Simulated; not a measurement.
Species: Ru3+. Configuration: [Ar] 3d10 4s2 4p5 4d6 (not the ground configuration). Method: scalar-relativistic Kohn-Sham, BLYP, spin-polarised, spherical densities, finite nucleus; open shells are filled with parallel spins first (spin-orbit coupling, left out, can overturn this in heavy ions); Fermi nuclear charge, rms radius 4.4809 fm; computed with a radial shooting solver on a logarithmic mesh with Libxc functionals.

Normalised radial functions P(r) = r R(r), r in bohr:

r	4p down	4d down
0.001487	0.0012	0.0000
0.001952	0.0020	0.0000
0.002541	0.0032	0.0000
0.003309	0.0051	0.0000
0.004309	0.0082	0.0001
0.005656	0.0133	0.0001
0.007364	0.0211	0.0003
0.009589	0.0332	0.0006
0.01249	0.0518	0.0012
0.01639	0.0802	0.0026
0.02134	0.1197	0.0053
0.02779	0.1727	0.0105
0.03648	0.2403	0.0209
0.0475	0.3104	0.0395
0.06185	0.3658	0.0715
0.08053	0.3744	0.1228
0.1057	0.2917	0.2000
0.1376	0.0945	0.2948
0.1792	-0.1958	0.3890
0.2334	-0.4773	0.4422
0.3063	-0.5827	0.3967
0.3989	-0.3664	0.2121
0.5194	0.1417	-0.1037
0.6763	0.7171	-0.4733
0.8877	1.0637	-0.7778
1.156	1.0086	-0.8884
1.505	0.6863	-0.7996
1.976	0.3296	-0.5767
2.572	0.1120	-0.3344
3.35	0.0244	-0.1466
4.362	0.0030	-0.0439

4p down: eigenvalue -79.442 eV, 2 radial nodes at r = 0.151, 0.487 bohr, <r> = 1.10 bohr, 90 % of the charge inside 1.63 bohr. 4d down: eigenvalue -35.974 eV, 1 radial node at r = 0.480 bohr, <r> = 1.45 bohr, 90 % of the charge inside 2.26 bohr.

Timing: the calculation behind this took 0.18 s of wall time on one thread (processor not recorded).
